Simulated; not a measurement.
```yaml
crystal:
  periodic: [false, false, false]
  atoms:
    - {symbol: C, position_ang: [-0.969422, -0.722597, 0.934379]}
    - {symbol: C, position_ang: [0.303327, 0.081682, 0.679874]}
    - {symbol: C, position_ang: [1.541532, -0.817008, 0.716175]}
    - {symbol: Al, position_ang: [0.234976, 1.143824, -0.975917]}
    - {symbol: N, position_ang: [-1.241235, 1.148635, -1.953537]}
    - {symbol: H, position_ang: [-1.139713, -1.463597, 0.146209]}
    - {symbol: H, position_ang: [-0.914125, -1.273840, 1.881368]}
    - {symbol: H, position_ang: [-1.858729, -0.087358, 0.980414]}
    - {symbol: H, position_ang: [0.408700, 0.813358, 1.495461]}
    - {symbol: H, position_ang: [1.502876, -1.586850, -0.062266]}
    - {symbol: H, position_ang: [2.468234, -0.254287, 0.569920]}
    - {symbol: H, position_ang: [1.626558, -1.342650, 1.675221]}
    - {symbol: H, position_ang: [1.456800, 2.009644, -1.509493]}
    - {symbol: H, position_ang: [-1.358254, 1.659288, -2.813706]}
    - {symbol: H, position_ang: [-2.083226, 0.641057, -1.734504]}
basis:
  gaussian: {orbitals: def2-SVPD, fitting: {mean_field: cc-pVTZ-jkfit}}
hamiltonian: {xc: {name: HF}}
correlation: {active_space: {window: {electrons: 6, orbitals: 2}}}
output: {forces: true}
```

```sh
$ dft run in.yaml --threads 2 --pin off --events-out ev --progress --plain --max-ram 32768MiB --backend cpu
```

It prints (some lines left out):

```
Functional definition: HF
  name "HF"
  cite "Fock, Z. Phys. 61, 126 (1930) doi:10.1007/BF01340294"
  parent pbe
  exchange = exact_x
  correlation = 0
737 factors; integrals over basis functions are off by at most 1.2e-1 eV
mean field evaluation 1: about -11305.3408 eV, gradient 4.3e1 eV
mean field evaluation 2: about -11308.8354 eV, gradient 2.2e1 eV
mean field evaluation 4: about -11309.9669 eV, gradient 8.1e-1 eV
mean field -11309.96935584 eV, -415.6337076544 hartree, gradient 1.1e-6 eV, S^2 0.000000; 0 other end points of the search recorded, 0 dependent functions left out
reference -11309.96935584 eV, -415.6337076544 hartree; 24, 24 occupied and 160, 160 virtual orbitals, 737 factors
Error: 6 electrons in 2 orbitals form no window around the highest filled level of the reference
```

In this input the active space doesn't fit the electrons. The run stopped with an error.

The run that failed lasted 2 s of wall time on 2 threads of AMD EPYC 7R13. The host was shared, so the time is rough. The program was a development build.
